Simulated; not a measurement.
**Insertion of a divalent centre (a silylene, a carbene or their kin)**

Start structure (CH5F2NSi, closed shell), relaxed at PBE0-D4/def2-TZVP:

Si1  (-0.518, -0.397, -1.845)
F2  (0.375, -1.685, -1.362)
F3  (-1.868, -0.661, -0.951)
H4  (-0.229, 1.577, -0.239)
N5  (0.269, 0.691, -0.260)
C6  (0.204, 0.027, 1.053)
H7  (1.231, 0.907, -0.505)
H8  (-0.839, -0.189, 1.278)
H9  (0.742, -0.917, 0.988)
H10  (0.634, 0.647, 1.842)
(Å)

The step: CH₅N ([CH3][NH2]) + SiF₂ → CH₅F₂NSi ([CH3][NH][SiH]([F])[F]); bonds formed: Si1–H4; dative contacts that become bonds: Si1–N5; bonds broken: H4–N5. Program: an electronic-structure code. Basis: def2-TZVPP and def2-QZVPP. Cores are frozen in the correlated methods. Extrapolation: Hartree–Fock as exp(−7.88 √X), correlation as X^−2.97. Energies below are by CCSD(T) at an estimated basis limit (MP2 extrapolated from triple and quadruple zeta, plus CCSD(T) − MP2 in triple zeta).

What are the electronic barrier and the energy of the step, from the start structure to the end structure? (To be estimated.)

The calculation gives: Barrier 180.2 kJ/mol; step energy -134.2 kJ/mol (downhill); reverse barrier, their difference, 314.4 kJ/mol. Barrier and step energy count from the start structure, the reverse barrier from the end structure.

The saddle point: One imaginary mode of 1483i cm⁻¹.
```
  pair  start (Å)  saddle (Å)  end (Å)
Si1–H4       2.56        1.62     1.47
Si1–N5       2.08        1.83     1.68
 H4–N5       1.02        1.41     2.59
```

Zero-point energy (harmonic, PBE0-D4): ZPE is 192.1 kJ/mol at the start and 175.0 kJ/mol at the saddle, so the barrier goes from 180.2 to 163.1 kJ/mol.

No T1 diagnostic of these runs exceeds 0.014. The restricted Hartree–Fock reference is unstable towards an unrestricted one at one or more of these structures.

Losses and insertions of silylenes and their heavier kin drive the gas-phase chemistry of silicon and germanium vapour deposition.

Labels in which every atom is bracketed show which atoms are joined, not bond orders.

For scale, one of the runs: CCSD(T)/def2-TZVPP, 236 basis functions, launched by `dft run in.yaml --threads 4 --pin off --events-out ev --progress --plain --max-ram 9574MiB`. The run took 2.9 min on 4 CPU threads of an Intel Xeon (shared host), with 4.6 GiB of host memory at its peak.
